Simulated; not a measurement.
The gradient vanishes at this geometry of [HfF3]+ (point group C3v).

```xyz
4

Hf     0.0499     0.4858     0.1457
F      1.6895    -0.3072    -0.1482
F     -0.8235    -0.5201     1.4220
F     -0.9160     0.3415    -1.4194
```
Charge +1, spin multiplicity 1.

Task: Minimum or saddle, according to r2SCAN/def2-TZVP with def2 ECPs, unrestricted as run?

Result: Minimum. Vibrational wavenumbers (cm⁻¹): 142, 183, 183, 727, 727, 751. No other multiplicity that converged ends lower. At this point <S²> = 0.00. Spin–orbit coupling is left out, which matters for heavy atoms.
